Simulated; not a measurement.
Start from `C[SiH](F)N=C=O` and change one atom or group to get `CO[SiH](F)N=C=O`.

PBE0-D4/def2-TZVP geometries, multiplicity 1. Each molecule was computed in one conformer, which needn't be the lowest.

```json
{"property": "LUMO energy (PBE0/def2-TZVPP) / eV", "`C[SiH](F)N=C=O`": "0.20"}
{"property": "LUMO energy (ωB97M-V/def2-TZVPP) / eV", "`C[SiH](F)N=C=O`": "2.12"}
{"property": "HOMO–LUMO gap (B3LYP/def2-TZVPP) / eV", "`C[SiH](F)N=C=O`": "8.48"}
{"property": "size of the dipole moment (PBE/def2-TZVPP) / D", "`C[SiH](F)N=C=O`": "2.44"}
{"property": "LUMO energy (PBE/def2-TZVPP) / eV", "`C[SiH](F)N=C=O`": "-0.77"}
{"property": "HOMO energy (B3LYP/def2-TZVPP) / eV", "`C[SiH](F)N=C=O`": "-8.52"}
```

Problem. Give the same properties after the change, and the shifts. (Estimate.)

Solution. The calculation gave: 
| property | `CO[SiH](F)N=C=O` | shift |
| --- | --- | --- |
| LUMO energy (PBE0/def2-TZVPP) / eV | 0.37 | 0.17 |
| LUMO energy (ωB97M-V/def2-TZVPP) / eV | 2.31 | 0.19 |
| HOMO–LUMO gap (B3LYP/def2-TZVPP) / eV | 8.80 | 0.32 |
| size of the dipole moment (PBE/def2-TZVPP) / D | 1.70 | -0.74 |
| LUMO energy (PBE/def2-TZVPP) / eV | -0.62 | 0.15 |
| HOMO energy (B3LYP/def2-TZVPP) / eV | -8.69 | -0.17 |

With PBE0 the HOMO falls by 0.21 eV and the LUMO rises by 0.17 eV, so the gap widens by about 0.38 eV. PBE moves the HOMO by -0.02 eV and ωB97M-V by -0.33 eV. The zero-point energy changes by 16.9 kJ/mol with +3 modes. Dipoles are sizes alone; their direction can turn.

B3LYP here is the variant with VWN-RPA as its local correlation; programs differ in this.

Positive LUMOs are unbound, so they and the gaps depend on the basis.

Wall times of runs on species here (10 to 11 atoms): B97M-V/def2-TZVPP single point (2 runs), 8 to 12 s each on 2 to 4 threads, plus one NVIDIA H100 GPU for one of the runs; PBE0-D4/def2-TZVP vibrational analysis (2 runs), 68 s to 2.2 min each on 2 to 4 threads, plus one NVIDIA H100 GPU for one of the runs. They ran on AMD EPYC 7R13 or Arm Neoverse V2. The hosts and some GPUs were shared with other jobs. The program was a development build.
